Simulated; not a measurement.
V2C2. Charge 0, multiplicity 5. Geometry PBE0-D4/def2-SVP; atoms count from 1.

```xyz
4

V    -0.1959   -1.7304   -0.0587
V     0.2123    1.8751    0.0636
C     0.6814   -0.1510    0.0147
C    -0.6978    0.0063   -0.0196
```

The charge 0 quintet is spin-contaminated (final ⟨S²⟩ up to 7.06, 6.00 for a pure state). The geometry of the quintet was relaxed on an unsound state (⟨S²⟩ 7.04, where a pure state has 6.00). At PBE0-D4/def2-TZVP a triplet of charge 0 lies 0.40 eV below the quintet, each at its own geometry. That triplet is doubtful there (⟨S²⟩ 4.22, where a pure state has 2.00). The structure comes from a short search, and lower isomers may exist.

Question: Estimate the Mulliken populations from the PBE0/def2-TZVP orbitals of the program.

Answer: 
```
atom  charge (e)  spin (α − β)  d electrons
  V1        0.56          0.09         3.77
  V2        0.24          4.16         3.69
  C3       -0.40         -0.12            –
  C4       -0.40         -0.12            –
```
Mulliken values and Mayer orders depend strongly on the basis.

Question: Where does the spin sit?

Answer: Summed by element: V 4.24, C -0.24, of 4 unpaired in all. Largest on single atoms: V2 4.16, C4 -0.12, C3 -0.12.

Question: And the Mayer bond orders between bonded heavy atoms (over 0.3)?

Answer: V1–V2 0.32 (3.63 Å); V1–C3 1.42 (1.81 Å); V1–C4 1.42 (1.81 Å); V2–C3 0.52 (2.08 Å); V2–C4 0.52 (2.08 Å); C3–C4 1.25 (1.39 Å).
